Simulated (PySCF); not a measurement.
**Two-dimensional NMR puzzle**

Compound of formula C$_{5}$H$_{9}$BCl$_{2}$S. Correlations simulated from computed shifts and the bond graph:

HSQC (one-bond C–H):
```tsv
δH	δC
2.89	38.5
2.86	46.4
2.55	38.5
1.83	31.0
1.80	33.3
1.80	29.6
1.78	33.3
1.57	31.0
1.21	29.6
```

COSY cross peaks (H two or three bonds apart, from the bond graph; peaks can be absent where the dihedral angle is near 90°):
```tsv
δH	δH
2.89	2.55
2.89	1.83
2.89	1.57
2.86	1.80
2.86	1.78
2.55	1.83
2.55	1.57
1.83	1.80
1.83	1.57
1.83	1.21
1.80	1.80
1.80	1.78
1.80	1.21
1.80	1.78
1.80	1.57
1.80	1.21
1.78	1.21
1.57	1.21
```

HMBC (two and three bonds, from the bond graph):
```tsv
δH	δC
2.89	46.4, 31.0, 29.6
2.86	38.5, 33.3, 29.6
2.55	46.4, 31.0, 29.6
1.83	38.5, 33.3, 29.6
1.80	46.4, 31.0, 29.6
1.80	46.4, 38.5, 33.3, 31.0
1.78	46.4, 31.0, 29.6
1.57	38.5, 33.3, 29.6
1.21	46.4, 38.5, 33.3, 31.0
```

Equivalent nuclei averaged, single conformer, gas phase, no relativistic terms. KT2/pcSseg-1 with gauge-including orbitals; geometry from PBE0-D3(BJ)/def2-SVP; PySCF.

Chemical shifts δ = σref − σ; ¹H (σ = 31.18 ppm), ¹³C (σ = 183.22 ppm) against TMS, all at this level.

Exchangeable hydrogens are left out of these lists.

Q: Assemble the structure.

A: SMILES ClB(Cl)[C@@H]1CCCCS1.

Atom-mapped SMILES (the numbers label the heavy atoms): `[Cl:1][B:2]([Cl:3])[C@@H:4]1[CH2:5][CH2:6][CH2:7][CH2:8][S:9]1`. Hydrogens are named by the atom that carries them. Ha(C5), Ha(C6), Ha(C7), Ha(C8) are cis to B2 on the ring; Hb(C5), Hb(C6), Hb(C7), Hb(C8) are trans to B2 on the ring.

δC 46.4 is C4, an sp3 CH bonded to B and S (δH 2.86). δC 38.5 is C8, an sp3 CH2 bonded to S (δH 2.89, 2.55). δC 33.3 is C5, an sp3 CH2 in a ring (δH 1.80, 1.78). δC 31.0 is C7, an sp3 CH2 in a ring (δH 1.57, 1.83). δC 29.6 is C6, an sp3 CH2 in a ring (δH 1.80, 1.21). COSY links 2.89–2.55, 2.89–1.83, 2.89–1.57, 2.86–1.80, 2.86–1.78, 2.55–1.83.

The data come from this structure; uniqueness wasn't tested.

A carbon bonded to boron is broadened by the quadrupolar boron nucleus and is often missing from a measured spectrum. Shifts are as computed. Against solution values, carbons near 30 ppm lie about +2 ppm off and those near 130 ppm about -5 ppm. Of 1309 compounds with measured shifts, 239 miss one by over three times the rms of a fit or turn the order of signals round; such compounds aren't used in these exercises.

Timing: the KT2/pcSseg-1 NMR shielding run behind this (18 atoms in its input) took 57 s (wall time) on one thread of Arm Neoverse V1, with a peak memory of 0.81 GiB. The host was shared with other jobs.
